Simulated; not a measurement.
Au2+, configuration [Xe] 4f14 5d7 6d2 (not the ground configuration). Method: Dirac Kohn-Sham, RPBE, spin-unpolarised, spherical densities, point nucleus; open shells fill j = l - 1/2 first; computed with a radial shooting solver on a logarithmic mesh with Libxc functionals.

Normalised radial functions P(r) = r R(r) (large component), r in bohr:

r	5p1/2	6d3/2
0.001194	0.0115	0.0000
0.001915	0.0190	0.0000
0.00307	0.0325	0.0001
0.004922	0.0571	0.0003
0.007891	0.1005	0.0009
0.01265	0.1705	0.0028
0.02028	0.2600	0.0084
0.03251	0.3099	0.0233
0.05255	0.1758	0.0551
0.08424	-0.2110	0.0938
0.1351	-0.4266	0.0812
0.2165	0.1620	-0.0450
0.3471	0.6227	-0.1468
0.5565	-0.3830	0.0157
0.8922	-1.1857	0.2506
1.43	-0.6390	0.1374
2.293	-0.0995	-0.2959
3.676	-0.0032	-0.5761
5.941	0.0000	-0.3081
9.525	0.0000	-0.0409

5p1/2: eigenvalue -108.39 eV, 3 radial nodes at r = 0.0668, 0.198, 0.487 bohr, <r> = 0.993 bohr, 90 % of the charge inside 1.43 bohr. 6d3/2: eigenvalue -10.925 eV, 3 radial nodes at r = 0.189, 0.542, 1.69 bohr, <r> = 4.10 bohr, 90 % of the charge inside 5.88 bohr.

Run time: the calculation behind this took 0.27 s on one thread (processor not recorded).
